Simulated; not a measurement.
Final energies of SbF5 in kcal/mol relative to the state "singlet", each level at its own relaxed geometry (unnamed code in def2-TZVP with def2 ECPs; open shells unrestricted; singlets unrestricted at PBE, unrestricted at r2SCAN, unrestricted at B3LYP (VWN5), unrestricted at PBE0). Multiplicity 5 is not shown (unconverged, doubtful, dissociated or too high). A few starts can't show that the lowest structure is among them.

The multiplicity alone is fixed; the levels may sit in different spatial states of the open shells.

The structure taken as zero, at PBE0/def2-TZVP with def2 ECPs:

```xyz
6

Sb     0.0000     0.0001     0.0001
F      1.2486    -0.7598     1.1479
F     -1.2482     0.7616    -1.1472
F      0.2109     1.6286     0.8499
F      1.0658    -0.4339    -1.4471
F     -1.2771    -1.1964     0.5963
```
Charge 0, spin multiplicity 1.

```tsv
state	ends at PBE0 as	PBE	r2SCAN	B3LYP (VWN5)	PBE0
triplet	bonds of the start, square pyramidal (Cs)	78.2	85.4	84.7	90.3
singlet	bonds of the start, trigonal bipyramidal (D3h)	0.0	0.0	0.0	0.0
```

Spin–orbit coupling is left out, which matters for heavy atoms.
